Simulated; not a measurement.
The numbers below are computed, except where a source is named.
All-electron atom: neutral rutherfordium in [Rn] 5f12 6d2 7s2 7p2 (not the ground configuration). Level of theory: Dirac Kohn-Sham, BLYP, spin-unpolarised, spherical densities, finite nucleus; open shells are shared between the two j in proportion to 2j + 1; Fermi nuclear charge, rms radius 5.95 fm (estimated from 0.836 A^(1/3) + 0.57 fm) (a radial shooting solver on a logarithmic mesh with Libxc functionals).

Radial electron density D(r) = 4 pi r^2 rho(r):

```
   r/bohr * D(r) (the largest magnitude, 207, reaches the edge; | marks zero)
 0.002518 |                             *
 0.003496 |                                     *
 0.004853 |                                           *
 0.006736 |                                              *
 0.009352 |                                            *
  0.01298 |                                        *
  0.01802 |                                        *
  0.02502 |                                                *
  0.03473 |                                                      *
   0.0486 |                                                *
  0.06746 |                                             *
  0.09365 |                                                      *
     0.13 |                                             *
   0.1805 |                                    *
   0.2505 |                                        *
   0.3478 |                        *
   0.4828 |               *
   0.6702 |             *
   0.9378 |       *
    1.302 |   *
    1.807 | *
    2.509 |*
    3.483 *
    4.835 *
    6.711 *
    9.316 *
    12.93 *
```

D(r) has 5 maxima, at r = 0.00679, 0.0350, 0.0990, 0.239, 0.527 bohr, and minima at 0.0151, 0.0613, 0.172, 0.494 bohr, inside which lie 2.16, 10.70, 30.21, 64.33 electrons.

Time and hardware: the calculation behind this took 0.22 s of wall time on one thread (processor not recorded).
